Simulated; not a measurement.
Several starts with the same atoms were relaxed. CH6AlN, drawn as [CH3][AlH][NH2]. Multiplicity 1 throughout.

Start A:

```xyz
9

C     -0.6206     1.1041    -0.5936
Al     0.8664     0.0766     0.2412
N      0.4549    -1.5946     1.0705
H     -1.5713     0.5463    -0.4687
H     -0.7050     2.0952    -0.1024
H     -0.4114     1.2432    -1.6741
H      2.2460     0.1441    -0.5597
H      0.0489    -2.2067     0.3279
H     -0.3078    -1.4083     1.7591
```
Charge 0, spin multiplicity 1.

Level of theory: B3LYP (VWN5)/def2-TZVP, restricted as run.

|  | start | first stationary point | final structure | point group; torsions H4-C1-Al2-N3, C1-Al2-N3-H8 (°) | ΔE (kcal/mol) |
|---|---|---|---|---|---|
| A | torsions set: H4-C1-Al2-N3 = 0 deg, C1-Al2-N3-H8 = 60 deg | minimum | same bonds | Cs; 0, -180 | 0.0 |
| B | force-field geometry of the drawing | minimum | same bonds | Cs; 121, 0 | 0.0 |
| C | torsions set: H4-C1-Al2-N3 = 180 deg, C1-Al2-N3-H8 = -60 deg | minimum | same bonds | Cs; 121, 0 | 0.0 |
| D | torsions set: H4-C1-Al2-N3 = 180 deg, C1-Al2-N3-H8 = 60 deg | minimum | same bonds | Cs; 121, -180 | 0.0 |
| E | torsions set: H4-C1-Al2-N3 = -60 deg, C1-Al2-N3-H8 = 120 deg | minimum | same bonds | Cs; -121, 180 | 0.0 |
| F | torsions set: H4-C1-Al2-N3 = 120 deg, C1-Al2-N3-H8 = 180 deg | minimum | same bonds | Cs; 121, 180 | 0.0 |

ΔE is the electronic energy of the final structure above the lowest one found. Bonds are judged by distance (1.2 times the sum of covalent radii, 1.32 for bridging hydrogen, 1.5 where pieces are held stiffly; atoms across a flat four-ring of two O, N, S or halogen bridges, and doubly bridged s-block atoms, are not joined). An optimiser finds the nearest stationary point, so a lower structure may exist.
